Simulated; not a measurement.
Values are calculated unless marked as measured or tabulated.
Q: Ra2+, 86 electrons, occupied as [Rn]. Code: a radial shooting solver on a logarithmic mesh with Libxc functionals. Model: Dirac Kohn-Sham, PBEsol, spin-unpolarised, spherical densities, finite nucleus; Fermi nuclear charge, rms radius 5.7211 fm. Some entries of the table are withheld. Estimate them.

orbital  occ.  eigenvalue (eV)  r(max) (bohr)
1s1/2       2        -103878.5       0.008787
2s1/2       2        -19083.18        0.05192
2p1/2       2        -18390.30        0.03743
2p3/2       4        -15316.96        0.04586
3s1/2       2        -4741.926         0.1463
3p1/2       2        -4423.992         0.1357
3p3/2       4        -3724.502         0.1525
3d3/2       4        -3206.911         0.1177
3d5/2       6        -3061.784         0.1222
4s1/2       2        -1171.941         0.3266
4p1/2       2        -1030.164         0.3229
4p3/2       4        -851.9950         0.3562
4d3/2       4        -622.2382            (1)
4d5/2       6        -589.1318            (2)
4f5/2       6        -288.2845         0.3058
4f7/2       8        -280.0527         0.3101
5s1/2       2        -253.4196         0.6898
5p1/2       2        -200.5606            (3)
5p3/2       4        -161.3752            (4)
5d3/2       4         -84.4678         0.8679
5d5/2       6         -78.9056         0.8933
6s1/2       2         -47.0165          1.520
6p1/2       2         -32.9360          1.685
6p3/2       4         -27.1293          1.889
7s1/2       0         -12.4387          3.612
5f5/2       0          -8.3218          1.420
5f7/2       0          -8.0368          1.465

A: 
(1) 4d3/2 r(max) (bohr): 0.3450
(2) 4d5/2 r(max) (bohr): 0.3548
(3) 5p1/2 r(max) (bohr): 0.7140
(4) 5p3/2 r(max) (bohr): 0.7868

Cost: the run behind this took 0.21 s of wall time on one thread of Intel Xeon Platinum 8488C. The host was shared with other jobs.
